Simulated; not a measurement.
U V, 88 electrons, occupied as [Rn] 5f2. All-electron calculation, Dirac Kohn-Sham, PBE, spin-unpolarised, spherical densities, point nucleus; open shells fill j = l - 1/2 first. Program: a radial shooting solver on a logarithmic mesh with Libxc functionals.

Normalised radial functions P(r) = r R(r) (large component), r in bohr:

```
   r/bohr * 5p3/2, o 5d5/2, + 5f7/2 (the largest magnitude, 1.28, reaches the edge; | marks zero, & curves that meet)
 0.001763                             &
 0.002352                             &
 0.003162                             &
 0.004251                             &*
  0.00567                             &*
 0.007623                             & *
  0.01025                             &  *
  0.01367                             &    *
  0.01838                             +o    *
  0.02471                             + o     *
  0.03295                             +  o    *
  0.04431                             +    o*
  0.05957                             |&      o
  0.07945                       *     | +       o
   0.1068                  *          |   +    o
   0.1436                     *       |  o  +
   0.1915                      o      |   *    +
   0.2575               o             |        +      *
   0.3462                  o          |     +     *
   0.4618                     *      +|   o
   0.6209   *              +          |                   o
   0.8347  *        +                 |                         o
    1.113          +   *              |                  o
    1.497             +          *    |        o
    2.012                  +         *|  o
    2.684                        +    &
    3.609                           + &
    4.852                             &
```

5p3/2: eigenvalue -231.17 eV, 3 radial nodes at r = 0.0625, 0.177, 0.417 bohr, <r> = 0.773 bohr, 90 % of the charge inside 1.10 bohr. 5d5/2: eigenvalue -133.15 eV, 2 radial nodes at r = 0.159, 0.433 bohr, <r> = 0.893 bohr, 90 % of the charge inside 1.30 bohr. 5f7/2 (empty): eigenvalue -38.985 eV, 1 radial node at r = 0.441 bohr, <r> = 1.34 bohr, 90 % of the charge inside 2.11 bohr.

Run time: the calculation behind this took 0.28 s of wall time on one thread (processor not recorded).
